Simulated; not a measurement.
A set of 12 reactions (redistribution), with CCSD(T)/CBS values in kJ/mol:

```csv
reaction,ΔE
`[OH][SbH][NH][SiH3]` + `N[SiH2][SnH3]` → `N[SiH2][SbH][OH]` + `[SiH3][NH][SnH3]`,14.3
`[CH3][SnH2][CH2][SiH3]` + `F[Si](F)(F)CS` → `[SiH3][CH2][SnH2][SH]` + `CC[Si](F)(F)F`,-99.0
`BSC` + `CO[SiH2][AlH2]` → `[BH2][AlH2]` + `CO[SiH2]SC`,59.3
`[F][SnH]([F])[O]C(F)(F)F` + `O=C=NBCl` → `O=C=[N][SnH]([F])[F]` + `FC(F)(F)OBCl`,-28.9
`C=CB[SiH2][SiH3]` + `[Cl][GaH][Cl]` → `B[SiH2][SiH3]` + `C=[CH][Ga]([Cl])[Cl]`,21.3
`OB[SiH]1C[SiH2]1` + `NB(O)F` → `OBB(O)F` + `N[SiH]1C[SiH2]1`,74.4
`F[SiH](F)C[O][AlH2]` + `BOC[SiH3]` → `[AlH2][O]C[SiH3]` + `BOC[SiH](F)F`,2.8
`OB[SiH]1C[SiH2]1` + `NBCl` → `ClB[SiH]1C[SiH2]1` + `NBO`,8.8
`CB(N)O` + `FC[NH][AlH2]` → `CB(O)F` + `NC[NH][AlH2]`,-38.0
`CB[SiH2]Cl` + `B[SiH2]C` → `B[SiH2]Cl` + `B[SiH](C)C`,12.4
`C[Se][AlH][BH]S` + `C[O][InH2]` → `C[Se][InH2]` + `C[O][AlH][BH]S`,-87.1
`C[O][Ti]([F])([Cl])[O]C(C)(C)C` + `[SH][Ge][Cl]` → `C[O][Ti]([F])([SH])[Cl]` + `CC(C)(C)[O][Ge][Cl]`,56.1
```

Isolated molecules relaxed with PBE0-D4/def2-TZVP; ΔE leaves out vibrations. CCSD(T)/CBS is the MP2 limit (def2-TZVPP, def2-QZVPP) plus CCSD(T) − MP2 in def2-TZVPP, frozen cores. This one scheme is used for every species. Functionals use def2-TZVPP. B3LYP here is the variant with VWN-RPA as its local correlation; programs differ in this. def2 core potentials past Kr. For Ga, Ge, In, Sb, Se, Sn, Ti outer-core shells are correlated without core-valence functions, which leaves a few kJ/mol of doubt a bond. Scalar relativity is left out up to krypton. One conformer a species, not always the lowest.

(1) Give the mean, mean absolute and largest difference (level minus CCSD(T)/CBS, kJ/mol) for: ωB97X-V, ωB97M-V, PBE, PBE0, B3LYP, HF/def2-TZVPP, MP2/def2-TZVPP, CCSD/def2-TZVPP, CCSD(T)/def2-TZVPP, HF/def2-QZVPP, MP2/def2-QZVPP, SCS-MP2/def2-QZVPP, HF/CBS(def2), CCSD/CBS(def2). (An estimate is asked.)

The largest T1 diagnostic in the set is 0.024, for `C[O][Ti]([F])([SH])[Cl]` (customary mark 0.02).

CCSD(T)/CBS is a level of theory with its own doubt, and the functionals carry their triple-zeta basis error, so these figures describe this set and don't rank the functionals.

Results:

(1) The program gave:
```
             level  mean  mean absolute  largest
           ωB97X-V   0.9            2.2      5.0
           ωB97M-V   0.7            2.5      6.8
               PBE   6.2            6.2     17.5
              PBE0   3.7            4.6     11.2
             B3LYP   2.9            4.5      9.3
     HF/def2-TZVPP  -2.8            6.6    -18.3
    MP2/def2-TZVPP  -1.0            2.0     -8.2
   CCSD/def2-TZVPP  -0.2            1.9     -6.0
CCSD(T)/def2-TZVPP   0.3            1.7     -4.3
     HF/def2-QZVPP  -2.8            6.7    -18.4
    MP2/def2-QZVPP  -1.2            1.4     -7.6
SCS-MP2/def2-QZVPP  -1.4            1.8     -5.2
      HF/CBS(def2)  -2.8            6.7    -18.4
    CCSD/CBS(def2)  -0.6            1.6      4.8
```

Wall times of runs on species here (4 to 22 atoms): PBE0-D4/def2-TZVPP single point (47 runs), 0.65 to 14 s each on 2 to 6 threads, plus one NVIDIA H100 GPU for 6 of the runs; wB97X-V/def2-TZVPP single point (47 runs), 2 to 29 s each on 2 to 6 threads, plus one NVIDIA H100 GPU for 6 of the runs; wB97M-V/def2-TZVPP single point (47 runs), 2.5 to 40 s each on 2 to 6 threads, plus one NVIDIA H100 GPU for 6 of the runs; PBE0-D4/def2-TZVP relaxation (47 runs), 3.6 s to 6.5 min each on 2 to 6 threads, plus one NVIDIA H100 GPU for 8 of the runs; CCSD(T)/def2-QZVPP single point (3 runs), 6.5 s to 3.7 min each on 2 threads, plus one NVIDIA H100 GPU for 2 of the runs; PBE0-D4/def2-TZVP vibrational analysis (30 runs), 16 s to 7.5 min each on 2 to 4 threads, plus one NVIDIA H100 GPU for 3 of the runs. They ran on various AMD EPYC, Arm Neoverse and Intel Xeon processors (where recorded). Some hosts and some GPUs were shared, so the times are rough. The program was a development build.
